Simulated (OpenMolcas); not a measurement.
Mn4+ (d3) in a complex was computed by CASSCF with the d shell active (OpenMolcas, ANO-RCC-VDZP on the metal). Its lowest spin-free states, and all those of the highest spin:

```tsv
2S+1	Degeneracy	E (cm-1)
4	1	0.0
2	2	20849
2	3	21822
4	3	24982
2	3	31129
4	3	35089
2	1	41449
2	3	43247
2	3	44944
2	2	47442
2	3	50754
4	3	55794
```

**Question.** Is the site octahedral, tetrahedral or cube-like, axial, or of lower symmetry?

**Answer.** The states with 2S+1 = 4 have orbital degeneracies 1, 3, 3, 3. Threefold states need a cubic site. For d3 at this spin an octahedron puts the single A2 below the threefold T2 and a tetrahedron or cube puts the threefold T1 below the threefold T2, so the site is octahedral. The first gap at this spin, 25000 cm-1, is |10Dq| in ligand-field theory. The run had Mn4+ with 6 ligands (hydrogen cyanide (N-bound)) in octahedral coordination (Oh) at 1.91 Å. Ligand basis ANO-RCC-VDZP.

Without dynamic correlation the repulsion within the d shell is too large (B by tens of per cent), so at a given field states of lower spin stand too high. The least metal-like active orbital is 79 % on the metal (Löwdin) and no ligand orbital is active, so the numbers are rough. Ligand-to-metal charge-transfer states are missing. With no ligand orbital active B as a rule stays too high, so bands that hang on it stand too high and its fall with covalency is understated. No π* orbital is active, which lowers the field, and the bond length is a model value, so 10Dq can be off either way by tens of per cent, and charge-transfer states below the high d-d states are missing. No measured value stands beside these numbers; the geometry was imposed, not optimised, and the real ion may take another.

Run time: the OpenMolcas run behind this (19 atoms in its input) needed 59 s (wall time) on one thread of Arm Neoverse V2. The command was `OMP_NUM_THREADS=1 MOLCAS_MEM=2457 MOLCAS_PROJECT=a pymolcas a.inp > a.log`. The host was shared, so the time is rough.
